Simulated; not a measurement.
Mc, configuration [Rn] 5f14 6d10 7s2 7p3 (a chosen configuration; the ground configuration is not known). Calculated with a radial shooting solver on a logarithmic mesh with Libxc functionals: scalar-relativistic Kohn-Sham, revPBE, spin-polarised, spherical densities, finite nucleus; open shells are filled with parallel spins first (spin-orbit coupling, left out, can overturn this in heavy ions); Fermi nuclear charge, rms radius 6.1 fm (estimated from 0.836 A^(1/3) + 0.57 fm).

X-ray form factor f0, the Fourier transform of the density (f0(0) = 115):

sin(theta)/lambda (1/angstrom)  f0 (electrons)
0.05                                   113.342
0.1                                    109.181
0.15                                   103.923
0.2                                     98.433
0.25                                    93.065
0.3                                     87.960
0.4                                     78.759
0.5                                     70.957
0.6                                     64.370
0.8                                     53.922
1                                       46.088
1.25                                    38.907
1.5                                     33.667
2                                       25.926

Time and hardware: the calculation behind this took 0.5 s (wall time) on one thread (processor not recorded).
